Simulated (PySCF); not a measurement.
F2H5NSi2, SMILES [SiH](F)(N[SiH3])F. Atoms are numbered in the order given.

```xyz
10

Si     2.0747    -0.0835     0.8805
N      0.6465    -0.5316    -0.0371
Si    -0.8390     0.3042    -0.1756
F     -1.1591     0.6806    -1.7183
F     -2.0792    -0.6428     0.2588
H      2.4131    -1.1196     1.8941
H      1.7601     1.1994     1.5591
H      3.2562     0.0941    -0.0072
H      0.7132    -1.4058    -0.5627
H     -0.8242     1.5232     0.6430
```

The structure is a stationary point at TPSSh-D3(BJ)/def2-SVP. The structure was generated by enumeration, and PubChem lists no compound with its InChIKey, so it may never have been made. The values are those of a single conformer.

Method: PBE/def2-TZVP in PySCF.

ESP charges are fitted to the potential on shells at 1.4 to 2.0 van der Waals radii. Atomic charges (e):

```
atom  Mulliken  ESP fit  Löwdin  meta-Löwdin
----  --------  -------  ------  -----------
Si1          ?     0.30    0.17         0.56
N2       -0.43    -0.68   -0.19        -0.78
Si3       0.66     0.74   -0.07         1.31
F4           ?    -0.27    0.02        -0.48
F5           ?    -0.27    0.02        -0.48
H6           ?    -0.06   -0.04        -0.09
H7           ?    -0.04   -0.03        -0.08
H8           ?    -0.06   -0.04        -0.09
H9        0.22     0.39    0.19         0.25
H10      -0.04    -0.06   -0.04        -0.12
```

### Question
Fill in the missing entries. (Estimate from the structure and the level; the computed values follow.)

### Answer

- Si1, Mulliken: 0.21
- F4, Mulliken: -0.28
- F5, Mulliken: -0.28
- H6, Mulliken: -0.03
- H7, Mulliken: -0.02
- H8, Mulliken: -0.03

Computed Mayer and Wiberg (Löwdin basis) orders of the bonds:
```json
[
 {"bond": "Si1–N2", "Mayer": "1.10", "Wiberg": "1.40"},
 {"bond": "N2–Si3", "Mayer": "1.20", "Wiberg": "1.47"},
 {"bond": "Si3–F4", "Mayer": "1.16", "Wiberg": "1.73"},
 {"bond": "Si3–F5", "Mayer": "1.15", "Wiberg": "1.73"},
 {"bond": "Si1–H6", "Mayer": "0.93", "Wiberg": "0.96"},
 {"bond": "Si1–H7", "Mayer": "0.95", "Wiberg": "0.95"},
 {"bond": "Si1–H8", "Mayer": "0.93", "Wiberg": "0.96"},
 {"bond": "N2–H9", "Mayer": "0.88", "Wiberg": "0.87"},
 {"bond": "Si3–H10", "Mayer": "0.93", "Wiberg": "0.91"}
]
```
